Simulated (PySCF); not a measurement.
## Basis and Hamiltonian dependence of the ionisation energy of Rn²⁺

Rn²⁺ [Xe] 4f14 5d10 6s2 6p4 (3P) → Rn³⁺ [Xe] 4f14 5d10 6s2 6p3 (4S). Calculated with PySCF 2.14 from differences of total energies of unrestricted determinants, without spin-orbit coupling. Values in eV.

```json
{"basis": "aug-cc-pVDZ-PP with ECP60MDF", "Hamiltonian": "ECP", "functions": "32", "UHF": "27.435", "LDA": "28.969", "PBE0": "28.602", "MP2 (valence)": "27.786", "CCSD(T) (valence)": "27.833", "CCSD(T) (valence and next inner shell)": "n/a"}
{"basis": "aug-cc-pVTZ-PP with ECP60MDF", "Hamiltonian": "ECP", "functions": "55", "UHF": "27.522", "LDA": "29.034", "PBE0": "28.670", "MP2 (valence)": "28.137", "CCSD(T) (valence)": "28.282", "CCSD(T) (valence and next inner shell)": "n/a"}
{"basis": "def2-TZVPPD with the def2 core potential (60 electrons)", "Hamiltonian": "ECP", "functions": "59", "UHF": "27.539", "LDA": "29.052", "PBE0": "28.687", "MP2 (valence)": "28.153", "CCSD(T) (valence)": "28.304", "CCSD(T) (valence and next inner shell)": "28.420"}
{"basis": "aug-cc-pVTZ-PP with one added diffuse shell each of d, f type with ECP60MDF", "Hamiltonian": "ECP", "functions": "67", "UHF": "27.523", "LDA": "29.034", "PBE0": "28.671", "MP2 (valence)": "28.139", "CCSD(T) (valence)": "28.284", "CCSD(T) (valence and next inner shell)": "n/a"}
{"basis": "x2c-TZVPPall", "Hamiltonian": "spin-free X2C", "functions": "83", "UHF": "27.557", "LDA": "29.076", "PBE0": "28.704", "MP2 (valence)": "28.167", "CCSD(T) (valence)": "28.317", "CCSD(T) (valence and next inner shell)": "28.427"}
{"basis": "aug-cc-pVTZ-DK3", "Hamiltonian": "spin-free X2C", "functions": "84", "UHF": "27.527", "LDA": "29.046", "PBE0": "28.673", "MP2 (valence)": "28.148", "CCSD(T) (valence)": "28.293", "CCSD(T) (valence and next inner shell)": "n/a"}
{"basis": "def2-QZVPPD with the def2 core potential (60 electrons)", "Hamiltonian": "ECP", "functions": "91", "UHF": "27.532", "LDA": "29.042", "PBE0": "28.680", "MP2 (valence)": "28.275", "CCSD(T) (valence)": "28.442", "CCSD(T) (valence and next inner shell)": "n/a"}
{"basis": "cc-pVQZ-DK3", "Hamiltonian": "spin-free X2C", "functions": "93", "UHF": "27.535", "LDA": "29.053", "PBE0": "28.675", "MP2 (valence)": "28.265", "CCSD(T) (valence)": "n/a", "CCSD(T) (valence and next inner shell)": "n/a"}
{"basis": "aug-cc-pwCVTZ-PP with ECP60MDF", "Hamiltonian": "ECP", "functions": "96", "UHF": "27.538", "LDA": "29.051", "PBE0": "28.691", "MP2 (valence)": "28.199", "CCSD(T) (valence)": "28.357", "CCSD(T) (valence and next inner shell)": "n/a"}
{"basis": "def2-QZVPP with one added diffuse shell each of s, p, d, f type with the def2 core potential (60 electrons)", "Hamiltonian": "ECP", "functions": "98", "UHF": "27.532", "LDA": "n/a", "PBE0": "n/a", "MP2 (valence)": "28.276", "CCSD(T) (valence)": "28.443", "CCSD(T) (valence and next inner shell)": "n/a"}
{"basis": "x2c-TZVPPall with one added diffuse shell each of s, p, d, f type", "Hamiltonian": "spin-free X2C", "functions": "99", "UHF": "27.549", "LDA": "29.074", "PBE0": "28.700", "MP2 (valence)": "28.164", "CCSD(T) (valence)": "28.316", "CCSD(T) (valence and next inner shell)": "28.427"}
{"basis": "aug-cc-pVQZ-PP with one added diffuse shell each of s, p, d, f, g type with ECP60MDF", "Hamiltonian": "ECP", "functions": "117", "UHF": "27.526", "LDA": "29.039", "PBE0": "28.673", "MP2 (valence)": "28.274", "CCSD(T) (valence)": "n/a", "CCSD(T) (valence and next inner shell)": "n/a"}
{"basis": "aug-cc-pwCVTZ-DK3", "Hamiltonian": "spin-free X2C", "functions": "125", "UHF": "27.540", "LDA": "29.075", "PBE0": "28.695", "MP2 (valence)": "28.203", "CCSD(T) (valence)": "28.360", "CCSD(T) (valence and next inner shell)": "n/a"}
{"basis": "x2c-QZVPPall", "Hamiltonian": "spin-free X2C", "functions": "142", "UHF": "27.535", "LDA": "29.065", "PBE0": "28.690", "MP2 (valence)": "28.270", "CCSD(T) (valence)": "n/a", "CCSD(T) (valence and next inner shell)": "n/a"}
```

Frozen in the all-electron rows: valence and next inner shell: [Kr] 4d10 4f14; valence: [Xe] 4f14 5d10; with a core potential, the same shells as far as they lie outside it.

Spin-orbit coupling is strong in these open shells (close to jj coupling), so the scalar numbers refer to model states.

Between the lowest levels the reference is 29.4 ± 1 eV (semi-empirical (NIST evaluation); NIST Atomic Spectra Database, ionization energies); it includes spin-orbit coupling, which these numbers lack.
